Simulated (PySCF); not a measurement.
CH₈GaP, neutral, multiplicity 1. Atoms are numbered in the order given.

```xyz
11

Ga    -0.4789    -0.6326     0.0000
H     -1.2921    -0.5672     1.3494
H     -1.2921    -0.5672    -1.3494
C      1.3090    -1.4928     0.0000
H      1.1737    -2.5879     0.0000
H      1.8995    -1.2396    -0.8950
H      1.8995    -1.2396     0.8950
P      0.2237     1.8192     0.0000
H      1.0104     2.3252     1.0691
H      1.0104     2.3252    -1.0691
H     -0.7735     2.8298     0.0000
```

Geometry optimised at r2SCAN-D4/def2-SVP. The structure was generated by enumeration; whether it is a known compound was not checked.

Computed with PBE/def2-TZVP in PySCF.

ESP charges are fitted to the potential on shells at 1.4 to 2.0 van der Waals radii. Atomic charges (e):

```
atom  Mulliken  Löwdin  ESP fit    IAO
----  --------  ------  -------  -----
Ga1        [?]   -0.13     0.52   0.23
H2       -0.10   -0.09    -0.25  -0.14
H3       -0.10   -0.09    -0.25  -0.14
C4       -0.51   -0.53    -0.55  -0.72
H5         [?]    0.13     0.12   0.15
H6         [?]    0.12     0.10   0.14
H7         [?]    0.12     0.10   0.14
P8       -0.13    0.38     0.05   0.27
H9         [?]    0.03     0.06   0.02
H10        [?]    0.03     0.06   0.02
H11        [?]    0.03     0.05   0.02
```

Q: What belongs in the gaps? (Estimate from the structure and the level; the computed values follow.)

A: 
- Ga1, Mulliken: 0.13
- H5, Mulliken: 0.13
- H6, Mulliken: 0.12
- H7, Mulliken: 0.12
- H9, Mulliken: 0.11
- H10, Mulliken: 0.11
- H11, Mulliken: 0.11
